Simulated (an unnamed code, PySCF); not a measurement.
HfO2, charge +1, doublet, at a GFN2-xTB geometry (such geometries of metal compounds can be far from the true shape) (the multiplicity is a formal guess) (core potentials on Hf). Base run: CASSCF(3,5)/def2-SVP run with PySCF.

The PySCF input:
```python
from pyscf import gto, scf, mcscf
import numpy

mol = gto.Mole()
mol.atom = '''
    Hf    0.128040   -0.102617    0.125055
    O     0.522542    0.714429   -1.480369
    O    -1.674899    0.209120    0.354872
'''
mol.basis = 'def2-svp'
mol.ecp = {'Hf': 'def2-svp'}
mol.charge = 1
mol.spin = 1
mol.verbose = 4
mol.build()

mf = scf.ROHF(mol)
mf.kernel()
mc = mcscf.CASSCF(mf, 5, 3)
mc.fix_spin_(ss=0.75)
mc.kernel()
occ = numpy.linalg.eigvalsh(mc.fcisolver.make_rdm1(mc.ci, mc.ncas, mc.nelecas))[::-1]
ss = mc.fcisolver.spin_square(mc.ci, mc.ncas, mc.nelecas)[0]
print('natural occupations', occ.round(4), ' <S^2>', round(ss, 4))
```

Programs used: unnamed code, PySCF; a row that names a program was run with it.

Variants of this job, named by their change:

| change | ΔE vs base (kcal/mol) | natural occupations | <S^2> of the state |
|---|---|---|---|
| base | 0.000 | 1.85 1.00 0.15 0.00 0.00 | 0.75 |
| active space = 5 electrons, 5 orbitals | … | … | 0.75 |
| code = unnamed | -0.014 | - | - |
| active space = 9 electrons, 7 orbitals | -29.31 | 2.00 2.00 1.93 1.92 1.01 0.08 0.07 | 0.75 |
| conv_tol = 1e-5 | 0.009 | 1.85 1.00 0.15 0.01 0.00 | 0.75 |
| code = unnamed; correction = SC-NEVPT2, all electrons | -330.3 | - | - |
| active space = 9 electrons, 8 orbitals | … | … | 0.75 |
| correction = SC-NEVPT2 | -330.6 | 1.85 1.00 0.15 0.00 0.00 | 0.75 |
| state_average = 2 states | 2.58 | - | - |
| active space = 7 electrons, 7 orbitals | … | … | 0.75 |
| solver = newton | -0.017 | 1.85 1.00 0.15 0.01 0.00 | 0.75 |

Problem. Fill in the missing entries.

Solution. 
- active space = 5 electrons, 5 orbitals, ΔE vs base (kcal/mol): -27.71
- active space = 5 electrons, 5 orbitals, natural occupations: 1.92 1.92 1.01 0.08 0.07
- active space = 9 electrons, 8 orbitals, ΔE vs base (kcal/mol): -66.8
- active space = 9 electrons, 8 orbitals, natural occupations: 2.00 1.95 1.94 1.94 1.00 0.06 0.06 0.05
- active space = 7 electrons, 7 orbitals, ΔE vs base (kcal/mol): -44.33
- active space = 7 electrons, 7 orbitals, natural occupations: 1.94 1.94 1.88 1.03 0.09 0.07 0.05

Active orbitals are taken around the Fermi level unless the row says otherwise; CASSCF can end in different local minima, and two programs can end on different orbitals. State-averaged rows give the lowest state.

Open shells are given as the SCF converged; they aren't shown to be the lowest states, and a large step between rows can be another state.
